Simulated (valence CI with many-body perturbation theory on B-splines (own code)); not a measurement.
# Db64+: calculated level list

Calculated by configuration interaction combined with many-body perturbation theory (CI+MBPT): five valence electrons over a frozen Dirac-Fock core [Kr], a basis of 7 s, 7 p, 8 d, 6 f, 4 g, 1 h functions for each j, with the one-electron correlation potential Σ1, the two-electron term Σ2, the three-electron term Σ3, Breit, model QED; selected CI, second order for the rest, scaled by the run's own slope (own B-spline code, finite nucleus).

No measured spectrum was set against this ion. As an estimate, large intervals hold to a few tenths of a per cent, small ones and those within an open d or f shell to about a per cent. Among the levels kept, up to 250 cm⁻¹ of a level comes from second order outside the variational space, and about a tenth of that is noise between levels of different J, which matters for small intervals. The list stops below the first excitations out of the core. Only levels of the ground parity were solved; by the run's estimate the other parity begins above the list, which can be wrong where configurations are misplaced.

Levels 1 to 18 of 18, with energies above the lowest level, (4d3/2^4 4d5/2) J=5/2. "Leading %" is the weight of the configuration and term that name the level; weights of strongly mixed levels are sums over their largest components and can fall short, so below about 35 % the name and the second component can differ from the true leading terms, or belong to a minority configuration. In the jj column 3d3/2^4 stands for four electrons in 3d with j = 3/2. Lifetimes count E1, E2, E3, M1 and M2 decay at the calculated energies, and are blank where another channel may lead or the interval is too uncertain; long ones can be off by a factor of two.

| No. | Configuration | Term | J | E (cm⁻¹) | Leading % | Lifetime | Leading jj |
| --- | --- | --- | --- | --- | --- | --- | --- |
| 1 | 4d⁵ | ²D | 5/2 | 0 | 28 |  | 4d3/2^4 4d5/2 (99 %) |
| 2 | 4d⁵ | ⁶S | 5/2 | 842910 | 28 | 58.9 ns | 4d3/2^3 4d5/2^2 (99 %) |
| 3 | 4d⁵ | ⁴G | 7/2 | 899990 | 28 | 136 ns | 4d3/2^3 4d5/2^2 (100 %) |
| 4 | 4d⁵ | ⁴D | 3/2 | 910090 | 37 | 67.6 ns | 4d3/2^3 4d5/2^2 (100 %) |
| 5 | 4d⁵ | ²H | 11/2 | 911100 | 48 |  | 4d3/2^3 4d5/2^2 (100 %) |
| 6 | 4d⁵ | ²G | 9/2 | 938520 | 38 | 77.1 μs | 4d3/2^3 4d5/2^2 (99 %) |
| 7 | 4d⁵ | ²D | 5/2 | 959400 | 42 | 5.25 μs | 4d3/2^3 4d5/2^2 (99 %) |
| 8 | 4d⁵ | ²F | 7/2 | 978930 | 40 | 3.38 μs | 4d3/2^3 4d5/2^2 (99 %) |
| 9 | 4d⁵ | ²S | 1/2 | 985760 | 38 | 22.7 μs | 4d3/2^3 4d5/2^2 (98 %) |
| 10 | 4d⁵ | ²D | 3/2 | 1079000 | 68 | 1.23 μs | 4d3/2^3 4d5/2^2 (98 %) |
| 11 | 4d⁵ | ⁶S | 5/2 | 1735300 | 40 | 32.7 ns | 4d3/2^2 4d5/2^3 (99 %) |
| 12 | 4d⁵ | ⁴D | 7/2 | 1783800 | 52 | 55.2 ns | 4d3/2^2 4d5/2^3 (100 %) |
| 13 | 4d⁵ | ⁴G | 11/2 | 1789500 | 52 | 82.6 ns | 4d3/2^2 4d5/2^3 (100 %) |
| 14 | 4d⁵ | ⁴G | 9/2 | 1797700 | 66 | 82.5 ns | 4d3/2^2 4d5/2^3 (99 %) |
| 15 | 4d⁵ | ²I | 13/2 | 1819300 | 100 | 427 ns | 4d3/2^2 4d5/2^3 (100 %) |
| 16 | 4d⁵ | ⁴D | 1/2 | 1820800 | 79 | 44.0 ns | 4d3/2^2 4d5/2^3 (99 %) |
| 17 | 4d⁵ | ⁴P | 3/2 | 1830500 | 54 | 36.0 ns | 4d3/2^2 4d5/2^3 (99 %) |
| 18 | 4d⁵ | ²F | 5/2 | 1834000 | 42 | 61.3 ns | 4d3/2^2 4d5/2^3 (99 %) |

The ionisation energy to 4d⁴ ³P0 of the next ion comes out as 4413 eV (NIST: 4411 ± 24 eV (theoretical)). All 18 levels together are meant to be complete up to 1847500 cm⁻¹.

The calculation behind this needed 82 s on one thread of Arm Neoverse V2. The host was shared with other jobs, which can slow a run.
